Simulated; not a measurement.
A rate constant, worked out

An elementary step of Si$_{2}$H$_{5}$SF, closed shell (Si₂H₅SF ([F][SiH]([SiH3])[SH]) → Si₂H₄S ([SiH3][SiH][S]) + HF; Si–F, S–H broken or loosened, F–H formed or tightened). The start structure is the reactant molecule, and the electronic barrier above it is 2.248 eV by CCSD(T) at an estimated basis limit (MP2 extrapolated from triple and quadruple zeta, plus CCSD(T) − MP2 in triple zeta). Computed with an electronic-structure code (basis: def2-TZVPP and def2-QZVPP); correlated methods freeze the cores. Extrapolation: Hartree–Fock as exp(−7.88 √X), correlation as X^−2.97. Harmonic wavenumbers at PBE0-D4/def2-TZVP, in cm⁻¹:

Start: 96, 112, 178, 229, 250, 403, 499, 504, 544, 675, 802, 837, 878, 892, 933, 936, 2216, 2228, 2236, 2238, 2706.

Saddle: 81i, 76, 103, 125, 155, 376, 398, 479, 515, 539, 622, 714, 803, 871, 925, 930, 2187, 2217, 2238, 2264, 3726.

Problem. Work out the transition-state-theory rate constant at 500 K from these numbers alone (harmonic vibrations; rotation, path degeneracy and anharmonicity left out), and the Wigner tunnelling factor. Use 1 cm⁻¹ = 1.2398 × 10⁻⁴ eV and k_B = 8.617 × 10⁻⁵ eV/K.

Solution. Zero-point energies, half the sums: start 20392/2 cm⁻¹ = 1.2641 eV; saddle, real modes only, 20263/2 cm⁻¹ = 1.2561 eV.
Barrier with zero-point energy: 2.248 + 1.2561 − 1.2641 = 2.2400 eV.
k_BT = 0.04309 eV, so the barrier is 51.99 k_BT.
Vibrational partition functions from the zero-point level, ln q = −Σ ln(1 − exp(−hν/k_BT)): start 6.835, saddle 7.450.
k = (k_BT/h) exp(ln q‡ − ln q) exp(−E0/k_BT), with log₁₀(k_BT/h in s⁻¹) = 13.02: log₁₀ k = 13.02 + (0.615 − 51.99)/2.3026 = -9.29, so k ≈ 5 × 10^(-10) s⁻¹.
Wigner factor: 1 + (hν‡/k_BT)²/24 = 1 + (0.23)²/24 = 1.00. A change of 1 kcal/mol (0.043 eV) in the barrier would change k by a factor of 2.7 at this temperature.

T1 diagnostic: at most 0.018.

Labels in which every atom is bracketed show which atoms are joined, not bond orders.

For scale, one of the runs: CCSD(T)/def2-TZVPP, 227 basis functions, launched by `dft run in.yaml --threads 4 --pin off --events-out ev --progress --plain --max-ram 9574MiB`. The run took 59 s on 4 CPU threads of an Intel Xeon (shared host), with 3.4 GiB of host memory at its peak.
